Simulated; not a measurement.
Results of a calculation; reference values are marked as such.
Te3+, configuration [Kr] 4d10 5s1.75 5p1 6s0.25 (fractional occupations, a model configuration).

Code: a radial shooting solver on a logarithmic mesh with Libxc functionals. Model: scalar-relativistic Kohn-Sham, r2SCAN, spin-polarised, spherical densities, finite nucleus; open shells are filled with parallel spins first (spin-orbit coupling, left out, can overturn this in heavy ions); meta-GGA in the generalised Kohn-Sham scheme; Fermi nuclear charge, rms radius 4.7423 fm.

Energy parts (eV):
| part | energy |
|---|---|
| total | -184845.270 |
| kinetic | 193674.514 |
| electron-nucleus | -445544.870 |
| Hartree | 71790.767 |
| exchange-correlation | -4765.681 |

Orbitals (lengths in bohr, moments of r in powers of bohr; <r^-3> diverges for s and p1/2):
\begin{tabular}{lrrrr}
orbital & occ. & eigenvalue (eV) & <r^4> & <r^-3> \\ \hline
1s up & 1 & -31717.75 & 2.877e-06 & - \\
1s down & 1 & -31717.67 & 2.877e-06 & - \\
2s up & 1 & -4908.241 & 0.0004929 & - \\
2s down & 1 & -4908.231 & 0.0004929 & - \\
2p up & 3 & -4406.415 & 0.0003563 & 5396 \\
2p down & 3 & -4406.369 & 0.0003563 & 5396 \\
3s up & 1 & -1009.563 & 0.02125 & - \\
3s down & 1 & -1009.515 & 0.02125 & - \\
3p up & 3 & -845.3220 & 0.02244 & 1025 \\
3p down & 3 & -845.2603 & 0.02243 & 1025 \\
3d up & 5 & -597.4133 & 0.01996 & 140.5 \\
3d down & 5 & -597.3516 & 0.01995 & 140.5 \\
4s up & 1 & -201.0789 & 0.6463 & - \\
4s down & 1 & -200.9231 & 0.6457 & - \\
4p up & 3 & -149.9132 & 0.9026 & 192.3 \\
4p down & 3 & -149.7664 & 0.8969 & 192.2 \\
4d up & 5 & -75.0177 & 2.057 & 19.64 \\
4d down & 5 & -74.7516 & 1.983 & 19.76 \\
5s up & 1 & -44.9119 & 24.63 & - \\
5s down & 0.75 & -42.8700 & 24.33 & - \\
5p up & 1 & -33.3117 & 44.09 & 24.92 \\
5p down & 0 & -31.1139 & 40.60 & 25.74 \\
6s up & 0.25 & -17.0338 & 508.1 & - \\
\end{tabular}

The highest occupied level is 6s up at -17.034 eV. The configuration is held as typed, so some empty levels lie below it. The electron density at the nucleus is 2.349e+05 e/bohr^3 (large components only). The density falls to 0.001 e/bohr^3 at r = 3.81 bohr. Spin moment in Bohr magnetons: 1.5. Summed over all electrons, <r^2> = 36.36 bohr^2, which gives a Langevin (diamagnetic) susceptibility term of -28.8 x 10^-6 cm^3/mol. The spin density at the nucleus is 21.51 e/bohr^3 (1s -0.11, 2s 0.20, 3s 0.20, 4s 0.65, 5s 16.31, 6s 4.26).

Cost: the run behind this needed 0.38 s of wall time on one thread (processor not recorded).
